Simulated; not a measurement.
Ionisation ladder of californium, from Cf LXVII to Cf LXXXVIII. Each ion is in the ground configuration listed by NIST, and IE = E(next ion) - E(this ion). Calculated with a radial shooting solver on a logarithmic mesh with Libxc functionals: scalar-relativistic Kohn-Sham, PBEsol, spin-polarised, spherical densities, finite nucleus; open shells are filled with parallel spins first (spin-orbit coupling, left out, can overturn this in heavy ions); Fermi nuclear charge, rms radius 5.84 fm (estimated from 0.836 A^(1/3) + 0.57 fm).

Cf LXVII: configuration [Ar] 3d10 4s2 4p2; E (hartree) -29024.4550; IE, Delta-SCF (eV) 4784.8; -e(HOMO) (eV) 4747.8; HOMO 4p up; <r> HOMO (bohr) 0.274; IE, NIST (eV) 5100; kind theory; error (eV) -315.2
Cf LXVIII: configuration [Ar] 3d10 4s2 4p1; E (hartree) -28848.6186; IE, Delta-SCF (eV) 4864.6; -e(HOMO) (eV) 4828.5; HOMO 4p up; <r> HOMO (bohr) 0.273; IE, NIST (eV) 5190; kind theory; error (eV) -325.4
Cf LXIX: configuration [Ar] 3d10 4s2; E (hartree) -28669.8470; IE, Delta-SCF (eV) 5458.4; -e(HOMO) (eV) 5420.9; HOMO 4s; <r> HOMO (bohr) 0.259; IE, NIST (eV) 5430; kind theory; error (eV) +28.4
Cf LXX: configuration [Ar] 3d10 4s1; E (hartree) -28469.2550; IE, Delta-SCF (eV) 5551.7; -e(HOMO) (eV) 5513.8; HOMO 4s up; <r> HOMO (bohr) 0.258; IE, NIST (eV) 5520; kind theory; error (eV) +31.7
Cf LXXI: configuration [Ar] 3d10; E (hartree) -28265.2344; IE, Delta-SCF (eV) 8835.6; -e(HOMO) (eV) 8750.2; HOMO 3d; <r> HOMO (bohr) 0.123; IE, NIST (eV) 8730; kind theory; error (eV) +105.6
Cf LXXII: configuration [Ar] 3d9; E (hartree) -27940.5332; IE, Delta-SCF (eV) 9019.3; -e(HOMO) (eV) 8933.5; HOMO 3d down; <r> HOMO (bohr) 0.123; IE, NIST (eV) 8900; kind theory; error (eV) +119.3
Cf LXXIII: configuration [Ar] 3d8; E (hartree) -27609.0792; IE, Delta-SCF (eV) 9203.9; -e(HOMO) (eV) 9117.7; HOMO 3d down; <r> HOMO (bohr) 0.122; IE, NIST (eV) 9090; kind theory; error (eV) +113.9
Cf LXXIV: configuration [Ar] 3d7; E (hartree) -27270.8421; IE, Delta-SCF (eV) 9389.1; -e(HOMO) (eV) 9302.6; HOMO 3d down; <r> HOMO (bohr) 0.122; IE, NIST (eV) 9290; kind theory; error (eV) +99.1
Cf LXXV: configuration [Ar] 3d6; E (hartree) -26925.7992; IE, Delta-SCF (eV) 9574.6; -e(HOMO) (eV) 9488.0; HOMO 3d down; <r> HOMO (bohr) 0.121; IE, NIST (eV) 9480; kind theory; error (eV) +94.6
Cf LXXVI: configuration [Ar] 3d5; E (hartree) -26573.9384; IE, Delta-SCF (eV) 9813.5; -e(HOMO) (eV) 9723.9; HOMO 3d up; <r> HOMO (bohr) 0.120; IE, NIST (eV) 9660; kind theory; error (eV) +153.5
Cf LXXVII: configuration [Ar] 3d4; E (hartree) -26213.3001; IE, Delta-SCF (eV) 10005.4; -e(HOMO) (eV) 9915.4; HOMO 3d up; <r> HOMO (bohr) 0.119; IE, NIST (eV) 10140; kind theory; error (eV) -134.6
Cf LXXVIII: configuration [Ar] 3d3; E (hartree) -25845.6071; IE, Delta-SCF (eV) 10198.2; -e(HOMO) (eV) 10107.7; HOMO 3d up; <r> HOMO (bohr) 0.119; IE, NIST (eV) 10330; kind theory; error (eV) -131.8
Cf LXXIX: configuration [Ar] 3d2; E (hartree) -25470.8305; IE, Delta-SCF (eV) 10391.5; -e(HOMO) (eV) 10300.8; HOMO 3d up; <r> HOMO (bohr) 0.118; IE, NIST (eV) 10550; kind theory; error (eV) -158.5
Cf LXXX: configuration [Ar] 3d1; E (hartree) -25088.9489; IE, Delta-SCF (eV) 10585.1; -e(HOMO) (eV) 10494.3; HOMO 3d up; <r> HOMO (bohr) 0.118; IE, NIST (eV) 10740; kind theory; error (eV) -154.9
Cf LXXXI: configuration [Ar]; E (hartree) -24699.9525; IE, Delta-SCF (eV) 11661.4; -e(HOMO) (eV) 11584.2; HOMO 3p; <r> HOMO (bohr) 0.131; IE, NIST (eV) 11300; kind theory; error (eV) +361.4
Cf LXXXII: configuration [Ne] 3s2 3p5; E (hartree) -24271.4040; IE, Delta-SCF (eV) 11833.3; -e(HOMO) (eV) 11756.6; HOMO 3p down; <r> HOMO (bohr) 0.130; IE, NIST (eV) 11470; kind theory; error (eV) +363.3
Cf LXXXIII: configuration [Ne] 3s2 3p4; E (hartree) -23836.5393; IE, Delta-SCF (eV) 12001.9; -e(HOMO) (eV) 11926.8; HOMO 3p down; <r> HOMO (bohr) 0.130; IE, NIST (eV) 11650; kind theory; error (eV) +351.9
Cf LXXXIV: configuration [Ne] 3s2 3p3; E (hartree) -23395.4766; IE, Delta-SCF (eV) 12224.2; -e(HOMO) (eV) 12144.1; HOMO 3p up; <r> HOMO (bohr) 0.129; IE, NIST (eV) 11820; kind theory; error (eV) +404.2
Cf LXXXV: configuration [Ne] 3s2 3p2; E (hartree) -22946.2469; IE, Delta-SCF (eV) 12399.1; -e(HOMO) (eV) 12319.4; HOMO 3p up; <r> HOMO (bohr) 0.129; IE, NIST (eV) 13450; kind theory; error (eV) -1050.9
Cf LXXXVI: configuration [Ne] 3s2 3p1; E (hartree) -22490.5895; IE, Delta-SCF (eV) 12570.7; -e(HOMO) (eV) 12492.6; HOMO 3p up; <r> HOMO (bohr) 0.128; IE, NIST (eV) 13660; kind theory; error (eV) -1089.3
Cf LXXXVII: configuration [Ne] 3s2; E (hartree) -22028.6263; IE, Delta-SCF (eV) 14135.4; -e(HOMO) (eV) 14060.6; HOMO 3s; <r> HOMO (bohr) 0.125; IE, NIST (eV) 14080; kind theory; error (eV) +55.4
Cf LXXXVIII: configuration [Ne] 3s1; E (hartree) -21509.1607; IE, Delta-SCF (eV) 14331.3; -e(HOMO) (eV) 14255.4; HOMO 3s up; <r> HOMO (bohr) 0.125; IE, NIST (eV) 14280; kind theory; error (eV) +51.3

Reference values: NIST Atomic Spectra Database (exp. = measured, semi-emp. = semi-empirical, theory = theoretical value adopted there). The ionisation energy per charge of the ion left behind rises most, in proportion, at Cf LXXI ([Ar] 3d10), from 79.310 to 124.44 eV. Open shells are spherical and high-spin; term and fine-structure splittings are not resolved. Spin-orbit splitting is averaged out at the scalar-relativistic level.

Cost: 23 timed runs behind this took 0.08 to 0.18 s of wall time each (median 0.13 s), on one thread (processor not recorded).
